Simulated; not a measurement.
# Relaxing a trial structure of CH2BClSi

The starting geometry of this gas-phase singlet was optimised with GFN2-xTB; its bonds are those of `B=C[Si]Cl`.

```xyz
6

C    -0.6722    0.9104    0.3614
B    -0.2716    0.4039   -0.8623
Cl    1.4175   -1.1979    1.3685
Si    0.0472    0.2672    1.9963
H     0.1435   -0.0992   -1.8070
H    -1.3986    1.6854    0.5493
```

Q: Where would you expect an optimisation with PBE0-D3(BJ)/def2-SVP to take it?

A: A new bond forms, giving a structure with Cl3 bridging B2 and Si4, given below by its coordinates. Distances that change by over a tenth: Cl3–Si4 (2.10 → 2.55 Å). Contacts that close: B2–Cl3 (3.22 → 1.88 Å).

The energy falls by 0.56 eV over 20 steps:

```tsv
step	E − E(last) (eV)
1	0.560
3	0.420
5	0.381
7	0.330
9	0.111
12	0.006
14	0.003
16	0.001
18	0.000
20	0.000
```

Final geometry (Å):

```xyz
6

C    -0.7738    0.8586    0.5582
B     0.0688    0.0485   -0.3483
Cl    1.1228   -1.1918    0.5997
Si    0.0523    0.5880    2.0814
H     0.2804    0.0387   -1.5323
H    -1.4847    1.6278    0.2476
```

No frequencies were run, so the end isn't proven a minimum. Run with an electronic-structure code, 43 s on 1 thread of Arm Neoverse V2 (shared host).
